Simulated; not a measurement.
Results of a calculation; reference values are marked as such.
Problem. All-electron atom: Ts0.5- in [Rn] 5f14 6d10 7s2 7p(up 3, down 2.5) (fractional occupations, a model configuration). Level of theory: scalar-relativistic Kohn-Sham, r2SCAN, spin-polarised, spherical densities, finite nucleus; meta-GGA in the generalised Kohn-Sham scheme; Fermi nuclear charge, rms radius 6.13 fm (estimated from 0.836 A^(1/3) + 0.57 fm) (a radial shooting solver on a logarithmic mesh with Libxc functionals). Some entries of the table are withheld. Estimate them.

orbital  occ.  eigenvalue (hartree)  <r> (bohr)
1s up       1             -7992.422    0.008965
1s down     1             -7992.422    0.008965
2s up       1             -1667.133     0.03773
2s down     1             -1667.133     0.03773
2p up       3             -1208.350     0.03920
2p down     3             -1208.349     0.03920
3s up       1             -452.8417     0.09918
3s down     1             -452.8416     0.09918
3p up       3             -331.0315      0.1105
3p down     3             -331.0314      0.1105
3d up       5             -263.8839      0.1026
3d down     5             -263.8838      0.1026
4s up       1             -133.0223      0.2115
4s down     1             -133.0221      0.2115
4p up       3             -93.64877      0.2413
4p down     3             -93.64859      0.2413
4d up       5             -68.06138      0.2498
4d down     5             -68.06119      0.2498
4f up       7             -45.25345      0.2361
4f down     7             -45.25325      0.2361
5s up       1             -36.37431      0.4155
5s down     1             -36.37377      0.4155
5p up       3             -23.21173      0.4857
5p down     3             -23.21133      0.4857
5d up       5             -13.69936      0.5440
5d down     5             -13.69890      0.5440
6s up       1              -7.53255      0.8243
6s down     1              -7.53134      0.8244
5f up       7              -5.09025      0.6251
5f down     7              -5.08962      0.6251
6p up       3              -3.73292         (1)
6p down     3              -3.73246         (2)
6d up       5              -1.04315       1.352
6d down     5              -1.04147       1.350
7s up       1                   (3)       1.890
7s down     1                   (4)       1.883
7p up       3              -0.12126         (5)
7p down   2.5              -0.10833         (6)

Solution. 
(1) 6p up <r> (bohr): 1.027
(2) 6p down <r> (bohr): 1.027
(3) 7s up eigenvalue (hartree): -0.80184
(4) 7s down eigenvalue (hartree): -0.79302
(5) 7p up <r> (bohr): 2.935
(6) 7p down <r> (bohr): 2.961

Time and hardware: the run behind this took 0.44 s on one thread (processor not recorded).
